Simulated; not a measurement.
At2+, 83 electrons, occupied as [Xe] 4f14 5d10 6s1.5 6p3 7p0.5 (fractional occupations, a model configuration). Method: scalar-relativistic Kohn-Sham, SCAN, spin-polarised, spherical densities, finite nucleus; open shells are filled with parallel spins first (spin-orbit coupling, left out, can overturn this in heavy ions); meta-GGA in the generalised Kohn-Sham scheme; Fermi nuclear charge, rms radius 5.5391 fm; computed with a radial shooting solver on a logarithmic mesh with Libxc functionals.

Local quantities along the radius. ELF = 1/(1 + alpha^2) is the electron localisation function; alpha = (tau - tau_W)/tau_unif compares the Pauli kinetic energy density with that of the uniform gas (summed over spins). tau is taken from the large components.

r (bohr)     ELF    alpha
0.0005886  1.000  0.01944
0.0008171  1.000  0.02083
0.001125   0.999  0.02298
0.001562   0.999  0.02649
0.002168   0.999  0.03223
0.002986   0.998  0.04178
0.004145   0.996  0.05972
0.005754   0.991  0.09616
0.007925   0.970   0.1764
0.011      0.872   0.3825
0.01527    0.568   0.8720
0.02103    0.338    1.400
0.02919    0.470    1.061
0.04053    0.719   0.6248
0.05581    0.676   0.6927
0.07748    0.370    1.306
0.1076     0.520   0.9606
0.1481     0.708   0.6420
0.2056     0.346    1.375
0.2854     0.519   0.9625
0.3931     0.709   0.6408
0.5456     0.367    1.314
0.7575     0.507   0.9860
1.043      0.648   0.7368
1.448      0.394    1.239
2.01       0.595   0.8250
2.768      0.653   0.7288
3.843      0.036    5.193
5.335      0.122    2.688
7.346      0.157    2.314
10.2       0.009    10.73

On this mesh the ELF has minima near r = 0.021, 0.091, 0.24, 0.64, 1.4, 4.5 bohr, which separate the shells, and maxima near 0.048 (0.74), 0.15 (0.71), 0.39 (0.71), 0.89 (0.67), 2.4 (0.70), 6.3 (0.23).

Time and hardware: the run behind this needed 0.45 s on one thread (processor not recorded).
